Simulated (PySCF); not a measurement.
Functional dependence of a UV spectrum

Compound: benzylamine, C7H9N.
SMILES: `NCc1ccccc1`

Linear-response calculations in the def2-SVPD basis (PySCF; singlets by full response, triplets Tamm–Dancoff, core orbitals frozen in the response; HF means time-dependent Hartree–Fock). 'Strongest' is the level of largest summed f among the singlets computed (10 roots, of which the last may lack a degenerate partner); it can jump between rows when another state enters that window. S1 is the lowest singlet of each run and needn't be the same state throughout; f(S1) is that of one state. Isolated species at its PBE0-D3(BJ)/def2-SVP geometry (one conformer only).

```
functional                               kind  S1 (eV)  f(S1)  strongest (eV)  T1 (eV)  HOMO (eV)  gap (eV)  ionisation energy, ΔSCF (eV)
       LDA                                LDA     4.18  0.001            6.53     4.00      -5.64      4.12                          9.23
       PBE                                GGA     4.30  0.002            6.46     3.96      -5.50      4.23                          8.36
     B3LYP  global hybrid, 20% exact exchange     5.16  0.003            6.85     4.08      -6.60      6.04                          8.59
      PBE0  global hybrid, 25% exact exchange     5.28  0.003            6.96     4.02      -6.83      6.46                          8.62
 BHandHLYP  global hybrid, 50% exact exchange     5.54  0.001            7.15     3.92      -7.84      8.49                          8.70
 CAM-B3LYP             range-separated hybrid     5.38  0.001            7.03     4.05      -8.14      8.84                          8.85
   wB97X-D             range-separated hybrid     5.39  0.001            7.08     4.16      -8.66     10.02                          8.82
   LC-wPBE             range-separated hybrid     5.46  0.001            7.20     3.91      -9.46     11.19                          9.07
        HF                       Hartree–Fock     5.80  0.002            7.44     3.35      -9.03     11.79                   not settled
```

S1 runs from 4.18 eV (LDA) to 5.80 eV (HF), a spread of 1.62 eV, while the orbital gap spreads over 7.7 eV. Along PBE (0%), B3LYP (20%), PBE0 (25%), BHandHLYP (50%), HF (100%) S1 rises with the share of exact exchange. −ε(HOMO) comes closest to its own ΔSCF ionisation energy with wB97X-D (-0.15 eV) and misses most with LDA (-3.59 eV). 'Not settled' means that the ion's SCF failed to converge or may have ended in another state than the lowest.

Time and hardware: 9 timed runs behind this (inputs of 17 atoms) took 36 s to 4.7 min of wall time each (median 3.9 min), on one thread of Arm Neoverse V2 (where recorded). Of these: TDDFT HF/def2-SVPD, 36 s; TDDFT LDA/def2-SVPD, 3.4 min; TDDFT BHandHLYP/def2-SVPD, 3.8 min; TDDFT LC-wPBE/def2-SVPD, 4.2 min; TDDFT PBE/def2-SVPD, 4.5 min; TDDFT CAM-B3LYP/def2-SVPD, 4.7 min. The times give a sense of scale, and aren't a controlled comparison. Some hosts were shared with other jobs, which can slow a run.
